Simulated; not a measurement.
Results of a calculation; reference values are marked as such.
Neutral livermorium inside a hard spherical wall (all orbitals vanish at R), configuration held at [Rn] 5f14 6d10 7s2 7p4 and not refilled when levels cross. Level of theory: scalar-relativistic Kohn-Sham, LDA (Slater exchange, VWN5 correlation), spin-polarised, spherical densities, point nucleus; open shells are filled with parallel spins first (spin-orbit coupling, left out, can overturn this in heavy ions) (a radial shooting solver on a logarithmic mesh with Libxc functionals). Eigenvalues in eV for spin up, with the zero of energy where the potential of the charges vanishes at infinity; a dash marks a level that is unbound or too diffuse for the functional's potential to be trusted. A positive occupied level is held by the wall or, in an anion where self-interaction has pushed it up, behind a barrier. The pressure on the wall is -dE/dV.

| R (bohr) | E (hartree) | kinetic (hartree) | e(6p) | e(6d) | e(7s) | e(7p) | e(7d, empty) | e(6f, empty) | pressure (GPa) |
|---|---|---|---|---|---|---|---|---|---|
| free | -51881.0756 | 73304.340 | -94.440 | -26.510 | -22.505 | -5.767 | - | - | 0 |
| 12 | -51881.0756 | 73304.342 | -94.436 | -26.507 | -22.501 | -5.764 | 1.090 | 3.284 | 0.000674 |
| 8 | -51881.0707 | 73304.382 | -94.194 | -26.270 | -22.282 | -5.567 | 2.529 | 6.093 | 0.220 |
| 7 | -51881.0588 | 73304.469 | -93.813 | -25.901 | -21.947 | -5.244 | 3.691 | 7.566 | 0.980 |
| 6 | -51881.0182 | 73304.705 | -92.932 | -25.055 | -21.191 | -4.431 | 5.956 | 9.845 | 4.60 |
| 5 | -51880.8740 | 73305.451 | -90.976 | -23.209 | -19.564 | -2.351 | 10.812 | 13.735 | 24.2 |
| 4 | -51880.2941 | 73308.257 | -86.398 | -19.003 | -15.690 | 3.613 | 22.804 | 21.428 | 165 |
| 3 | -51877.1888 | 73322.517 | -73.073 | -6.724 | -2.160 | 25.776 | 60.218 | 41.455 | 1810 |
| 2.5 | -51870.8892 | 73349.433 | -56.612 | 9.908 | 19.809 | 60.597 | 110.93 | 66.803 | 7860 |
| 2 | -51849.9944 | 73430.914 | -21.956 | 50.419 | 82.342 | 152.71 | 229.82 | 125.77 | 43900 |
| 1.5 | -51763.0494 | 73736.993 | 78.090 | 179.48 | 302.14 | 440.13 | 565.04 | 297.83 | 365000 |

Time and hardware: 11 timed runs behind this needed 0.45 to 0.92 s of wall time each (median 0.72 s), on one thread (processor not recorded).
